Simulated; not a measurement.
W(CH)(OH)3 (CH₄O₃W), relaxed as a singlet with RKS PBE0-D4/def2-SVP, starting from the GFN2-xTB geometry. Force threshold 0.02 eV/Å.

In the def2 sets W takes a core potential; there is no spin–orbit coupling. The restricted singlet is unstable towards broken spin symmetry in Hartree–Fock (as tested in another run); at PBE0-D4/def2-SVP this wasn't settled.

Start:

```xyz
9

W     0.0190    0.2203   -0.2750
C    -0.0811   -0.9315    1.1714
H    -0.1415   -1.6000    2.0144
O    -1.8073    0.3612   -0.9328
H    -2.6664   -0.0066   -0.6844
O     1.2305   -0.6551   -1.5242
H     1.7325   -1.4815   -1.5332
O     0.7177    1.8846    0.4482
H     0.9966    2.2085    1.3156
```

(1) Estimate the energy that the relaxation releases and the steps that it takes.

(2) Does the start keep its bonding and symmetry?

(3) Predict the relaxed structure.

Answers

(1) 12.8 kcal/mol, in 5 steps; 6 s on 4 threads of Intel Xeon 6975P-C on a shared host. No frequencies were taken in this run, so the end may be a saddle point.

(2) By distances, no bond broke or formed. The bond that changes most is W1–C2, from 1.85 to 1.75 Å (atoms count from 1). Point group C3v at the start, C3v at the end, both within 0.05 Å.

(3) 
```xyz
9

W     0.020    0.230   -0.291
C    -0.076   -0.851    1.077
H    -0.136   -1.528    1.933
O    -1.749    0.384   -0.948
H    -2.516   -0.061   -0.574
O     1.196   -0.603   -1.521
H     1.629   -1.450   -1.380
O     0.699    1.861    0.392
H     0.931    2.019    1.312
```
Bond lengths: 3 × O–W 1.89 Å; 1 × C–W 1.75 Å; 3 × H–O 0.96 Å; 1 × C–H 1.09 Å.
